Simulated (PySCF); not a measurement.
BrFSi, neutral, multiplicity 1. Atoms are numbered in the order given.

```xyz
3

Si     0.6562    -1.1578     0.0000
F     -0.7447    -1.9441     0.0000
Br    -0.0710     0.9630     0.0000
```
Charge 0, spin multiplicity 1.

Geometry optimised at ωB97X-D3(BJ)/def2-TZVP.

All values below come from ωB97X/def2-TZVPD (PySCF).

Mulliken values depend strongly on the basis, most of all with diffuse functions as here. ESP charges are fitted to the potential on shells at 1.4 to 2.0 van der Waals radii. Atomic charges (e):

```tsv
atom	IAO	meta-Löwdin	ESP fit	Mulliken
Si1	___	0.73	0.22	0.35
F2	___	-0.48	-0.13	-0.18
Br3	___	-0.25	-0.09	-0.17
```

Q: Some entries are withheld; supply them. (An estimate is asked for; the answer gives what the named calculation found.)

A: 
- Si1, IAO: 0.77
- F2, IAO: -0.52
- Br3, IAO: -0.26
